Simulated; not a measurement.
Reactions of CHFGaN, SMILES `N#[C][GaH][F]`.

Gas-phase electronic energies from the program, PBE0-D4/def2-TZVP geometries. CCSD(T)/CBS adds triple-zeta CCSD(T) − MP2 to the extrapolated MP2 energy (def2 sets, frozen cores). This one scheme is used for every species. For Ga, Ge outer-core shells are correlated without core-valence functions, which leaves a few kJ/mol of doubt a bond. Scalar relativity is left out up to krypton. One conformer a species, not always the lowest.

Order these by ΔE at CCSD(T)/CBS, lowest first. (Estimate.)
A. `N#[C][GaH][F]` + `BN` → `B[NH][GaH][F]` + `C#N`
B. `N#[C][GaH][F]` + `F[SiH](F)Cl` → `N#C[Si](F)(F)Cl` + `[F][GaH2]`
C. `N#[C][GaH][F]` + `[F][GeH]([F])[Cl]` → `N#[C][Ge]([F])([F])[Cl]` + `[F][GaH2]`
D. `N#[C][GaH][F]` + `[ZnH2]` → `[F][GaH][ZnH]` + `C#N`

D (-13.0 kJ/mol), A (-4.1 kJ/mol), B (+20.2 kJ/mol), C (+49.8 kJ/mol).

Largest T1 diagnostic: 0.016, for `[ZnH2]`.

Wall-clock times of runs on species here: PBE0-D4/def2-TZVP vibrational analysis (11 runs), 3.6 s to 2.2 min each. They ran on 2 to 4 threads of various Arm Neoverse and Intel Xeon processors (where recorded). Some shared hosts; development build.
